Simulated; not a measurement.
Isolated molecules relaxed with PBE0-D4/def2-TZVP; ΔE leaves out vibrations. CCSD(T)/CBS is the MP2 limit (def2-TZVPP, def2-QZVPP) plus CCSD(T) − MP2 in def2-TZVPP, frozen cores. This one scheme is used for every species. DFT in def2-TZVPP. B3LYP here is the variant with VWN-RPA as its local correlation; programs differ in this. Each species was taken in one conformer, which may not be the lowest.

Reaction (redistribution): `C[O][Al]([OH])[SH]` + `[AlH2][CH2]Cl` → `C[O][Al]([OH])[CH2]Cl` + `[AlH2][SH]`

| level | ΔE (kJ/mol) | difference from CCSD(T)/CBS |
| --- | --- | --- |
| PBE0-D4 | -22.5 | -1.2 |
| PBE | -23.4 | -2.1 |
| PBE0 | -21.6 | -0.3 |
| B3LYP | -21.9 | -0.6 |
| MP2/def2-TZVPP | -22.1 | -0.8 |
| CCSD/def2-TZVPP | -22.0 | -0.7 |
| CCSD(T)/def2-TZVPP | -23.3 | -2.0 |
| HF/def2-QZVPP | -17.2 | 4.1 |
| MP2/def2-QZVPP | -20.6 | 0.7 |
| SCS-MP2/def2-QZVPP | -19.9 | 1.4 |
| CCSD(T)/CBS | -21.3 | 0 |

Largest T1 diagnostic among the species: 0.012.

In def2-TZVPP, CCSD(T) changes the Hartree–Fock value by −5.3 kJ/mol (the triples alone add −1.3 kJ/mol) and MP2 changes it by −4.1 kJ/mol.

CCSD(T)/CBS has its own doubt, a few kJ/mol and more with outer-core shells, so smaller differences from it don't rank the levels.

Wall times of runs on species here (5 to 12 atoms): PBE0-D4/def2-TZVPP single point (4 runs), 1.6 to 3.6 s each on 2 to 4 threads, plus one NVIDIA H100 GPU for one of the runs; PBE0-D4/def2-TZVP vibrational analysis (3 runs), 32 s to 2.3 min each on 2 to 4 threads. They ran on AMD EPYC 7R13 or Arm Neoverse V1 (where recorded). Some hosts and some GPUs were shared with other jobs. The program was a development build.
